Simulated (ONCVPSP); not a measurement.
# How hard is this Fr ONCV potential?

francium, optimised norm-conserving Vanderbilt (ONCV), made with ONCVPSP 4.0.1 (PBEsol, fully relativistic). Core [Xe] 4f14 5d10, reference 6s2 6p6 6d1. Waves: 6s: rc 2.22 bohr, ncon 4, nbas 8, qcut 4.4 1/bohr, 2 projectors, debl 1.8 Ha; 6p: rc 3.68 bohr, ncon 5, nbas 8, qcut 4.7 1/bohr, 3 projectors, debl 3.3 Ha; 6d: rc 4.14 bohr, ncon 5, nbas 8, qcut 2.8 1/bohr, 2 projectors, debl 2.7 Ha. Local part: polynomial inside 1.50 bohr (lpopt 3, dvloc0 1 Ha). Core correction: Teter function, fcfact 1.75, rcfact 1.5.

Open shells are filled in proportion to 2j + 1.

For each optimised wave give the share of its norm inside rc, the residual kinetic energy above qcut (Ha) and the cutoffs (Ha) for errors of 10, 1, 0.1 and 0.01 mHa per electron.

```csv
wave,norm inside rc,residual KE,10 mHa,1 mHa,0.1 mHa,0.01 mHa
6s,0.804,1.7e-04,6.4,8.3,13.1,34.4
s projector 2,0.075,2.4e-04,6.3,8.5,12.8,34.1
6p j=3/2,0.931,2.3e-08,2.1,5.0,7.1,8.5
p projector 2 j=3/2,0.200,2.5e-05,5.7,7.5,10.1,14.2
p projector 3 j=3/2,0.124,1.6e-04,9.3,10.8,12.4,25.0
6p j=1/2,0.972,1.2e-08,2.8,3.8,4.9,7.7
p projector 2 j=1/2,0.226,3.8e-05,4.8,7.0,10.2,16.4
p projector 3 j=1/2,0.137,4.4e-04,9.6,11.3,21.9,25.7
6d j=5/2,0.210,2.9e-06,1.2,2.1,2.9,3.7
d projector 2 j=5/2,0.223,3.4e-02,4.1,5.0,8.9,13.3
6d j=3/2,0.265,8.3e-06,1.4,2.4,3.2,4.0
d projector 2 j=3/2,0.230,4.5e-02,4.1,5.4,12.6,15.5
```

The occupied waves need 8.3 Ha and 13 Ha for 1 and 0.1 mHa. Note: no bound ghost flagged; GHOST(+) flagged for s at 31.7 eV, d5/2 at 112.0 eV, p3/2 at 180.0 eV, p1/2 at 197.8 eV. 1 of 4 tests not solved or not reliable.

Time and hardware: the ONCVPSP run behind this needed 14 s (wall time) on one thread (processor not recorded).
